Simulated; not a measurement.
Two isomers of C2H5NSi: A = `NC#C[SiH3]`, B = `[SiH3]C1=CN1`.

Program: an electronic-structure code. Geometries: PBE0-D4/def2-TZVP. ΔE: electronic, gas phase. CCSD(T)/CBS is the MP2 limit (def2-TZVPP, def2-QZVPP) plus CCSD(T) − MP2 in def2-TZVPP, frozen cores. DFT in def2-TZVPP. B3LYP here is the variant with VWN-RPA as its local correlation; programs differ in this. One conformer a species, not always the lowest.

**Question.** Which isomer does CCSD(T)/CBS put lower? Give the gap. (An estimate is asked.)

**Answer.** The calculation gave: A, by 42.2 kcal/mol.

**Question.** Give E(B) − E(A) in kcal/mol with B3LYP-D4, CCSD/def2-TZVPP, BLYP-D4, B3LYP, MP2/def2-TZVPP, CCSD(T)/def2-SVP, r2SCAN-D4. (Estimate.)

**Answer.** The program gave: B3LYP-D4 44.6, CCSD/def2-TZVPP 43.7, BLYP-D4 43.0, B3LYP 45.2, MP2/def2-TZVPP 43.9, CCSD(T)/def2-SVP 42.7, r2SCAN-D4 42.9. None reverses the order clearly.

**Question.** Does the order hold for the free energy at 298.15 K (harmonic terms from PBE0-D4)? (Estimate.)

**Answer.** The program gave: Yes: G(B) − G(A) = +43.0 kcal/mol, for one conformer each. Modes under 60 cm⁻¹, often nearly free rotors, make the harmonic entropy too high.

Largest T1 diagnostic: 0.013.

From BLYP to BHLYP (50 % exact exchange), in def2-TZVPP and without D4, E(B) − E(A) moves by +3.5 kcal/mol. Leaving LDA and LC-ωPBE aside and taking each functional with its dispersion term where it has one, the values, not all of them listed here, spread over 8.2 kcal/mol, from revPBE-D4 to BHLYP-D4. LDA lies +1.2 kcal/mol from PBE without D4.

Wall times of runs on species here (9 atoms): revPBE-D4/def2-TZVPP single point (2 runs), 2.2 s each; PBE0-D4/def2-TZVPP single point (2 runs), 2.8 to 3 s each; r2SCAN-D4/def2-TZVPP single point (2 runs), 4.9 to 5.5 s each; PBE0-D4/def2-TZVP vibrational analysis (2 runs), 2 to 2.1 min each. They ran on 2 threads of Arm Neoverse V1. The hosts were shared with other jobs. The program was a development build.
